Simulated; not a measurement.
Constitutional and geometric isomers with formula C5H8. Isolated molecules, 0 K electronic values unless said otherwise. One relaxed conformer stands for each flexible species; it need not be the lowest. Strings in code marks are SMILES.

Quantity: electronic energy of isomers of C5H8 relative to `C=C/C=C/C` (C–C–C–C torsion 180°), in kcal/mol. The restricted reference of `C=C/C=C/C` and `C=C/C=C\C` is unstable towards unrestricted orbitals.

A: `C=C1C[C@@H]1C`
B: `C=CCC=C` (C–C–C–C torsion 117°, C–C–C–C torsion 117°)
C: `C=C/C=C\C` (C–C–C–C torsion 180°)
D: `C#CCCC`
E: `C=C=C(C)C`
F: `CC1=C[C@@H]1C`

### Question
Order them by electronic energy of isomers of C5H8 relative to `C=C/C=C/C` (C–C–C–C torsion 180°) (lowest first) at the level frozen-core CCSD(T)/cc-pVDZ // B3LYP-D3(BJ)/def2-TZVP.

### Answer
C (1.42 kcal/mol), B (6.56 kcal/mol), E (13.4 kcal/mol), D (17.2 kcal/mol), A (21.1 kcal/mol), F (32.5 kcal/mol)
